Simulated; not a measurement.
Values are calculated unless marked as measured or tabulated.
All-electron atom: the berkelium ion Bk3+ in [Rn] 5f8. Level of theory: scalar-relativistic Kohn-Sham, BLYP, spin-polarised, spherical densities, finite nucleus; open shells are filled with parallel spins first (spin-orbit coupling, left out, can overturn this in heavy ions); Fermi nuclear charge, rms radius 5.82 fm (estimated from 0.836 A^(1/3) + 0.57 fm) (a radial shooting solver on a logarithmic mesh with Libxc functionals).

Normalised radial functions P(r) = r R(r), r in bohr:

r,6p up
0.0006951,0.0016
0.0008027,0.0020
0.000927,0.0025
0.001079,0.0031
0.001246,0.0039
0.001439,0.0049
0.001662,0.0062
0.001935,0.0079
0.002235,0.0098
0.002581,0.0123
0.003005,0.0155
0.00347,0.0193
0.004008,0.0239
0.004666,0.0300
0.005388,0.0369
0.006223,0.0453
0.007187,0.0552
0.008367,0.0675
0.009662,0.0809
0.01116,0.0960
0.01299,0.1134
0.015,0.1306
0.01733,0.1474
0.02017,0.1632
0.0233,0.1740
0.0269,0.1780
0.03107,0.1721
0.03617,0.1517
0.04177,0.1163
0.04824,0.0642
0.05616,-0.0069
0.06486,-0.0835
0.07491,-0.1586
0.0872,-0.2200
0.1007,-0.2437
0.1163,-0.2190
0.1343,-0.1396
0.1564,-0.0050
0.1806,0.1443
0.2086,0.2738
0.2428,0.3394
0.2804,0.2988
0.3238,0.1525
0.377,-0.0814
0.4354,-0.3108
0.5028,-0.4682
0.5807,-0.4898
0.676,-0.3388
0.7807,-0.0596
0.9017,0.2819
1.05,0.6179
1.212,0.8410
1.4,0.9353
1.63,0.8978
1.882,0.7654
2.174,0.5851
2.511,0.4011
2.923,0.2379
3.375,0.1276
3.898,0.0593
4.538,0.0220
5.241,0.0071

6p up: eigenvalue -51.305 eV, 4 radial nodes at r = 0.0554, 0.157, 0.359, 0.801 bohr, <r> = 1.62 bohr, 90 % of the charge inside 2.32 bohr.

Timing: the run behind this took 0.38 s (wall time) on one thread (processor not recorded).
